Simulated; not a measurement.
`[F][Zn][GeH]1[CH2][SiH2]1` + `O[SiH3]` → `[F][Zn][O][SiH3]` + `[CH2]1[SiH2][GeH2]1` at 298.15 K and 1 bar (cleavage of the Zn–Ge bond).

Gas-phase electronic energies from the program, PBE0-D4/def2-TZVP geometries. CBS: MP2 limit from def2 TZ/QZ plus the TZ coupled-cluster correction, frozen cores. For Ge outer-core shells are correlated without core-valence functions, which leaves a few kJ/mol of doubt a bond. Scalar relativity is left out up to krypton. Each species was taken in one conformer, which may not be the lowest.

```csv
species,CCSD(T)/CBS energy (Eh),H − E (kJ/mol),S (J/(mol·K))
`[F][Zn][GeH]1[CH2][SiH2]1`,-4284.44560,164.0,392.4
`O[SiH3]`,-366.69042,113.6,257.8
`[F][Zn][O][SiH3]`,-2244.31866,101.0,349.5
`[CH2]1[SiH2][GeH2]1`,-2406.80649,168.1,306.3
```

H − E and S are ideal-gas, rigid-rotor, harmonic terms from PBE0-D4/def2-TZVP, for one conformer and one mirror image of each species. 1 Eh = 2625.50 kJ/mol, R = 8.31446 J/(mol·K).

Q: By hand: ΔE, ΔH, ΔS and ΔG.

A: ΔE = (-2244.31866) + (-2406.80649) − (-4284.44560) − (-366.69042) = 0.01087 Eh = 28.5 kJ/mol. Δ(H − E) = 101.0 + 168.1 − 164.0 − 113.6 = -8.5, so ΔH = 20.0 kJ/mol. ΔS = 349.5 + 306.3 − 392.4 − 257.8 = 5.6 J/(mol·K). ΔG = 20.0 − 298.15 × (5.6)/1000 = 18.3 kJ/mol.

Q: By hand: the equilibrium constant, and the temperature at which ΔG would vanish if ΔH and ΔS stayed fixed.

A: log₁₀ K = −ΔG/(RT ln 10) = -3.2. ΔG = 0 at ΔH/ΔS = 3571 K, far beyond where these terms or the molecules hold.

The number of gas molecules stays the same, so ΔS is small and ΔH decides. A doubt of 5 kJ/mol in ΔE shifts log₁₀ K by 0.9 here. Other conformers and mirror images would add mixing entropy, several J/(mol·K) or more a flexible species. Modes under 60 cm⁻¹, often nearly free rotors, make the harmonic entropy too high. These are equilibria of isolated gas molecules and say nothing of rates. Largest T1 diagnostic: 0.017 (customary marks: 0.02 for closed shells, 0.045 for open ones).

Wall-clock times of runs on species here (6 to 10 atoms): PBE0-D4/def2-TZVP relaxation (4 runs), 6 to 47 s each on 2 to 4 threads, plus one NVIDIA H100 GPU for one of the runs; PBE0-D4/def2-TZVP vibrational analysis (4 runs), 22 s to 2 min each on 2 to 4 threads, plus one NVIDIA H100 GPU for one of the runs. The processor was AMD EPYC 7R13 (where recorded). Some hosts and some GPUs were shared with other jobs. The program was a development build.
